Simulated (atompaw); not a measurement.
Pseudopotential generation for holmium (Ho): PAW (atompaw), LDA (PW92), non-relativistic.

atompaw 4.2.0.5 input, output lines left out:

```
Ho 67
LDA-PW loggrid 2001 logderivrange -4 5 226
6 6 5 4 0 0
6 1 0
5 2 0
4 3 11
0 0 0
c
c
c
c
c
v
c
c
c
v
v
c
c
v
v
3
3.00 2.85 2.25 2.75
y
1.1
n
n
y
1.15
n
y
-0.15
n
custom polynom2 7 10 vanderbiltortho besselshape
4 0 vpsmatchnc
3.00
3.00
2.15
2.75
2.80
2.80
0.75
0.75
```

Does this generation succeed?

No. atompaw 4.2.0.5 stopped with "atompaw: The overlap operator has at least one negative eigenvalue!": the overlap operator built from these waves and projectors is not positive definite.

Run time: the atompaw run behind this lasted 1.1 s of wall time on one thread (processor not recorded).
